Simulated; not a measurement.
Species: Re I. Configuration: [Xe] 4f14 5d5 6s2.

Calculated with a radial shooting solver on a logarithmic mesh with Libxc functionals: scalar-relativistic Kohn-Sham, BP86, spin-polarised, spherical densities, finite nucleus; open shells are filled with parallel spins first (spin-orbit coupling, left out, can overturn this in heavy ions); Fermi nuclear charge, rms radius 5.3698 fm.

Energy parts (hartree):
part                       energy
total                 -16691.6014
kinetic                18438.2287
electron-nucleus      -41310.9125
Hartree                 6513.6142
exchange-correlation    -332.5319

Orbitals (lengths in bohr, moments of r in powers of bohr; r(max) is where P^2 peaks):
| orbital | occ. | eigenvalue (hartree) | r(max) | <r> |
|---|---|---|---|---|
| 1s down | 1 | -2632.907 | 0.01124 | 0.01804 |
| 1s up | 1 | -2632.907 | 0.01124 | 0.01804 |
| 2s up | 1 | -456.5088 | 0.06452 | 0.07622 |
| 2s down | 1 | -456.5003 | 0.06452 | 0.07622 |
| 2p up | 3 | -398.4989 | 0.05302 | 0.06834 |
| 2p down | 3 | -398.4921 | 0.05302 | 0.06834 |
| 3s up | 1 | -105.6840 | 0.1820 | 0.1974 |
| 3s down | 1 | -105.6814 | 0.1820 | 0.1974 |
| 3p up | 3 | -88.56951 | 0.1803 | 0.1979 |
| 3p down | 3 | -88.56660 | 0.1803 | 0.1979 |
| 3d up | 5 | -69.13320 | 0.1469 | 0.1792 |
| 3d down | 5 | -69.12757 | 0.1469 | 0.1792 |
| 4s up | 1 | -22.04526 | 0.4126 | 0.4406 |
| 4s down | 1 | -22.03746 | 0.4126 | 0.4406 |
| 4p up | 3 | -16.42921 | 0.4329 | 0.4686 |
| 4p down | 3 | -16.42193 | 0.4330 | 0.4685 |
| 4d up | 5 | -9.37477 | 0.4432 | 0.5001 |
| 4d down | 5 | -9.36617 | 0.4432 | 0.4999 |
| 5s up | 1 | -3.15463 | 0.9392 | 1.039 |
| 5s down | 1 | -3.08321 | 0.9349 | 1.032 |
| 5p up | 3 | -1.76057 | 1.063 | 1.213 |
| 5p down | 3 | -1.66729 | 1.056 | 1.203 |
| 4f up | 7 | -1.55080 | 0.4168 | 0.5825 |
| 4f down | 7 | -1.53431 | 0.4167 | 0.5784 |
| 6s up | 1 | -0.24585 | 2.517 | 2.985 |
| 5d up | 5 | -0.23839 | 1.427 | 1.899 |
| 6s down | 1 | -0.18508 | 2.666 | 3.243 |
| 5d down | 0 | -0.13376 | 1.418 | 2.041 |
| 6p up | 0 | -0.06056 | 3.493 | 4.434 |
| 6p down | 0 | -0.03762 | 3.930 | 5.159 |

The highest occupied level is 6s down at -5.036 eV. Summed over all electrons, <r^2> = 67.78 bohr^2, which gives a Langevin (diamagnetic) susceptibility term of -53.7 x 10^-6 cm^3/mol. The density falls to 0.001 e/bohr^3 at r = 4.69 bohr.

Time and hardware: the calculation behind this took 0.44 s of wall time on one thread (processor not recorded).
